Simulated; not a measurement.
Species: C4H7O, charge 0, multiplicity 2. It need not be the lowest isomer of its formula. SMILES: CC[CH]C=O
Geometry from a B3LYP-D3(BJ)/def2-TZVP optimisation:
```xyz
12

C     -2.1324    -0.2567    -0.0089
C     -0.8336     0.2921    -0.6231
C      0.3179    -0.6146    -0.4117
C      1.4949    -0.2370     0.2967
O      1.6679     0.8773     0.7952
H     -2.3837    -1.2361    -0.4206
H     -2.9630     0.4198    -0.2140
H     -2.0355    -0.3586     1.0726
H     -0.5978     1.2718    -0.2078
H     -0.9868     0.4204    -1.7022
H      0.2638    -1.6290    -0.7956
H      2.2785    -1.0100     0.3881
```
Charge 0, spin multiplicity 2.

Computed values are from the program. Correlated levels leave the core frozen unless marked. Open shells are spin-unrestricted. No spin-orbit coupling. No relativistic terms. CBS(X,Y): correlation extrapolated as X^-3; Hartree-Fock from the larger set. [CCSD(T)-MP2]/basis is that difference in the basis named.

```yaml
atomisation energy De: 4882.1 kJ/mol at RI-MP2/CBS(cc-pVTZ,cc-pVQZ)+[CCSD(T)-MP2]/cc-pVTZ
total_energy: -231.5290 Eh at RI-MP2/CBS(cc-pVTZ,cc-pVQZ)+[CCSD(T)-MP2]/cc-pVTZ
dipole_moment: 3.02 D at CCSD(T)/aug-cc-pVDZ
T1 diagnostic: 0.025 at CCSD/cc-pVTZ
```

The UHF reference is spin-contaminated (<S^2> 0.16 over the pure value in the largest basis).
